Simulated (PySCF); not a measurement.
Compound: C6H9NO2.
SMILES with atom numbers: `[CH3:1][C@@H:2]1[CH2:3][O:4][C@@H:5]([C:6]#[N:7])[CH2:8][O:9]1` (hydrogens: H10, H11, H12 on C1; H13 on C2; H14, H15 on C3; H16 on C5; H17, H18 on C8)

Structure used (PBE0-D3(BJ)/def2-SVP), in Å, numbered top down from 1:
```
atom  x, y, z in Å
C1     2.3307   -0.4651    0.4734
C2     0.9716   -0.5133   -0.1798
C3     0.7332    0.6412   -1.1396
O4    -0.5795    0.6175   -1.6515
C5    -1.5308    0.6422   -0.6215
C6    -2.8700    0.5993   -1.2096
N7    -3.9428    0.5409   -1.6364
C8    -1.3069   -0.5305    0.3375
O9    -0.0072   -0.4759    0.8428
H10    3.1298   -0.5361   -0.2788
H11    2.4542    0.4736    1.0343
H12    2.4386   -1.3008    1.1785
H13    0.8541   -1.4578   -0.7513
H14    1.4085    0.5821   -2.0049
H15    0.9208    1.5973   -0.6093
H16   -1.4431    1.5836   -0.0386
H17   -1.4876   -1.4739   -0.2147
H18   -2.0048   -0.4777    1.1855
```

Computed, not measured: PySCF 2.14.0, PBE0-D3(BJ)/def2-SVP geometry optimisation, gas phase.

Take the most abundant isotopes and a rigid rotor. The values belong to one conformer with, in the numbering `[CH3:1][C@@H:2]1[CH2:3][O:4][C@@H:5]([C:6]#[N:7])[CH2:8][O:9]1`, C1–C2–C3–O4 -176°, C2–C3–O4–C5 57°, C3–O4–C5–C6 -179°, O4–C5–C8–O9 57°.

Question: What are A, B and C (MHz)?

Answer: Ia = 108.99, Ib = 503.87, Ic = 583.38 u·Å²; 505379 MHz·u·Å²/I gives A = 4637, B = 1003, C = 866.3 MHz.

Question: Classify the top.

Answer: A near-prolate asymmetric top; Ray's κ = -0.927.

Question: Is it planar, by Δ = Ic − Ia − Ib?

Answer: Not planar: Δ = Ic − Ia − Ib = -29.47 u·Å². For a rigid frame Δ = −2 Σ m c², so Σ m c² = 14.74 u·Å² lies off the ab plane: 9.29 from hydrogen and 5.44 from heavier atoms. The atom farthest from that plane is 1.51 Å away.

Question: List the rotational levels J(Ka,Kc) to J = 5 (MHz).

Answer: Above 0(0,0):
J = 1: 1(0,1) 1869, 1(1,1) 5503, 1(1,0) 5640
J = 2: 2(0,2) 5604, 2(1,2) 9105, 2(1,1) 9515, 2(2,1) 20417, 2(2,0) 20421
J = 3: 3(0,3) 11197, 3(1,3) 14506, 3(1,2) 15326, 3(2,2) 26025, 3(2,1) 26044, 3(3,1) 44539, 3(3,0) 44540
J = 4: 4(0,4) 18636, 4(1,4) 21702, 4(1,3) 23069, 4(2,3) 33499, 4(2,2) 33556, 4(3,2) 52024, 4(3,1) 52024, 4(4,1) 77934, 4(4,0) 77934
J = 5: 5(0,5) 27908, 5(1,5) 30691, 5(1,4) 32740, 5(2,4) 42838, 5(2,3) 42969, 5(3,3) 61383, 5(3,2) 61385, 5(4,2) 87289, 5(4,1) 87289, 5(5,1) 120602, 5(5,0) 120602
Those of J = 1 are B + C, A + C and A + B.

Question: Predict some low-J microwave lines.

Answer: The dipole components are |μa| = 4.13 D, |μb| = 0.01 D, |μc| = 0.63 D. Intensities carry the squares of the components, which stand as 1.00 : 0.00 : 0.02 (a : b : c). Some lines, for components of 0.1 D or more:

```
type  branch         J(Ka,Kc)    MHz  lower level (cm⁻¹)
   a       R  4(3,2) ← 3(3,1)   7485               1.486
   a       R  4(1,3) ← 3(1,2)   7743               0.511
   a       R  5(1,5) ← 4(1,4)   8989               0.724
   a       R  5(2,4) ← 4(2,3)   9338               1.117
   c       Q  3(2,2) ← 3(1,2)  10699               0.511
   c       Q  2(2,1) ← 2(1,1)  10902               0.317
   c       R  5(2,3) ← 4(1,3)  19900               0.769
   c       Q  4(4,1) ← 4(3,1)  25909               1.735
   c       R  4(3,1) ← 3(2,1)  25980               0.869
   c       R  5(3,2) ← 4(2,2)  27829               1.119
```

Question: Estimate the classical rotational partition function at 50 K, 100 K and 500 K.

Answer: Point group C1, symmetry number σ = 1; q = (√π/σ)·√((kT/h)³/(ABC)), k/h = 20836.6 MHz/K: 29700 at 50 K, 84000 at 100 K, 939000 at 500 K.

No PBE0-D3(BJ)/def2-SVP frequencies stand behind this structure, so it isn't proved a minimum. These are rigid-rotor constants of the computed structure; measured ground-state constants (B0) also hold zero-point vibration. A rigid rotor knows nothing of internal rotation, which can split or shift real lines. Quadrupole hyperfine structure (14N) is left out.

Timing: the PBE0-D3(BJ)/def2-SVP geometry optimisation behind this (18 atoms in its input) took 2.2 min on one thread (processor not recorded).
